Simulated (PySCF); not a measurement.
Compound: In(py)Cl3, C5H5Cl3InN.
Bonds: In1–N2, In1–Cl13, In1–Cl14, In1–Cl15, N2–C3, N2–C7, C3–C4, C4–C5, C5–C6, C6–C7. Hydrogens: H8 on C3; H9 on C4; H10 on C5; H11 on C6; H12 on C7.

NICS = −σ at a ghost point: NICS(0) at the centroid of the ring atoms, NICS(1) 1 Å to either side along the normal of their mean plane, zz for the tensor component along that normal. Level: GIAO PBE0/pcSseg-1 (def2-TZVP on In) (PySCF, non-relativistic apart from core potentials, gas phase) on the PBE0-D3(BJ)/def2-SVP geometry, one conformer. Atoms past krypton carry core potentials. Spin–orbit coupling is left out although an atom past zinc is present.

Ring bond lengths (Å), with Mayer bond orders in brackets: N2–C3 1.337 (1.32), C3–C4 1.389 (1.42), C4–C5 1.393 (1.42), C5–C6 1.393 (1.41), C6–C7 1.388 (1.42), C7–N2 1.338 (1.32).

Give the NICS values of each ring in ppm.

```csv
ring,type,NICS(0),"NICS(1), two faces","NICS(1)zz, two faces",rms pucker (Å),"centre to ring atoms, mean (Å)"
N2–C3–C4–C5–C6–C7,6-membered ring with N,-7.6,-10.9 / -11.1,-26.8 / -27.1,0.00,1.37
```

What can be read from them?

- N2–C3–C4–C5–C6–C7: mean NICS(1)zz -27.0 ppm, shielded.

What is the mean of the two in-plane components of NICS at the first NICS(1) probe listed for ring N2–C3–C4–C5–C6–C7, 1 Å off the ring?

The isotropic value is a third of the trace: (3 × -10.9 − (-26.8))/2 = -3.0 ppm.

Give the inner angles of the rings.

- N2–C3–C4–C5–C6–C7: N2 120.5°, C3 121.4°, C4 118.7°, C5 119.3°, C6 118.6°, C7 121.4°; sum 720.0° against 720° for a flat convex ring.

What are the shieldings of the ring atoms and their hydrogens in the same run (means over atoms taken as equivalent)?

```csv
atoms,environment,σ isotropic (ppm)
N2,nitrogen bonded to 2 C and In,-26.6
C3 (×2),"carbon bonded to C, N and H",30.1
C4 (×2),carbon bonded to 2 C and H,53.1
C5,carbon bonded to 2 C and H,36.7
H8 (×2),hydrogen on carbon,22.12
H9 (×2),hydrogen on carbon,23.54
H10,hydrogen on carbon,23.12
```

How do the values depend on the level or the medium?

```
                                  level  NICS(0), N2–C3–C4–C5–C6–C7  mean NICS(1)zz, N2–C3–C4–C5–C6–C7
   PBE0/pcSseg-1 (def2-TZVP on In), gas                        -7.6                              -27.0
wB97X-D/pcSseg-1 (def2-TZVP on In), gas                        -7.5                              -27.0
```

The geometry is the same throughout.

Time: 81 s (grids of density and orbitals included); peak memory 1.5 GiB. Hardware: an Arm Neoverse V2 with one thread, no GPU, shared host with 96 logical CPUs at a one-minute load of 87. This is the whole shielding run at PBE0/pcSseg-1 (def2-TZVP on In), SCF included.
